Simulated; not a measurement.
Consider the formal exchange of groups at the In–H bond: `[F][InH2]` + `OC1NCS1` → `[OH][InH][F]` + `C1NCS1`.

Isolated molecules relaxed with PBE0-D4/def2-TZVP; ΔE leaves out vibrations. CCSD(T)/CBS is the MP2 limit (def2-TZVPP, def2-QZVPP) plus CCSD(T) − MP2 in def2-TZVPP, frozen cores. DFT in def2-TZVPP. B3LYP here is the variant with VWN-RPA as its local correlation; programs differ in this. def2 core potentials past Kr. For In outer-core shells are correlated without core-valence functions, which leaves a few kJ/mol of doubt a bond. One conformer a species, not always the lowest.

| level | ΔE (kJ/mol) |
| --- | --- |
| PBE-D4 | -58.8 |
| B3LYP-D4 | -64.7 |
| B3LYP | -67.0 |
| HF/CBS(def2) | -70.5 |

What does CCSD(T)/CBS give? (Best estimate.)

The calculation gave: -80.1 kJ/mol. The listed levels differ from it by 21.3, 15.4, 13.1, 9.6 kJ/mol.

Largest T1 diagnostic among the species: 0.017.

In def2-TZVPP, CCSD(T) changes the Hartree–Fock value by −3.7 kJ/mol (the triples alone add +0.0 kJ/mol) and MP2 changes it by −11.5 kJ/mol.

CCSD(T)/CBS has its own doubt, a few kJ/mol and more with outer-core shells, so smaller differences from it don't rank the levels.

Wall times of runs on species here (4 to 10 atoms): PBE-D4/def2-TZVPP single point (4 runs), 0.9 to 3.2 s each; PBE0-D4/def2-TZVP vibrational analysis (3 runs), 18 s to 2 min each. They ran on 2 to 4 threads of various AMD EPYC, Arm Neoverse and Intel Xeon processors (where recorded). Some hosts were shared with other jobs. The program was a development build.
